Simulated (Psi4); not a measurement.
ClTl (SMILES [Cl][Tl]), singlet, at a GFN2-xTB geometry (such geometries of metal compounds can be far from the true shape) (core potentials on Tl).

Input for Psi4:
```
memory 2 GB

molecule {
0 1
Tl   -0.00000000   -0.00000000   -0.44980442
Cl    0.00000000    0.00000000    2.14318575
}

set {
  basis def2-svp
  reference uks
}

energy('r2scan')
print_variables()
```

Problem. Estimate the number of basis functions that Psi4 1.11 with R2SCAN/def2-SVP returns for this input.

Solution. 44

Problem. What is the computed dipole moment (R2SCAN/def2-SVP)?

Solution. 4.55 D

Problem. Predict the nuclear repulsion energy from R2SCAN/def2-SVP.

Solution. 72.8565 Eh

Problem. Predict the total energy from R2SCAN/def2-SVP.

Solution. -632.697773 Ha
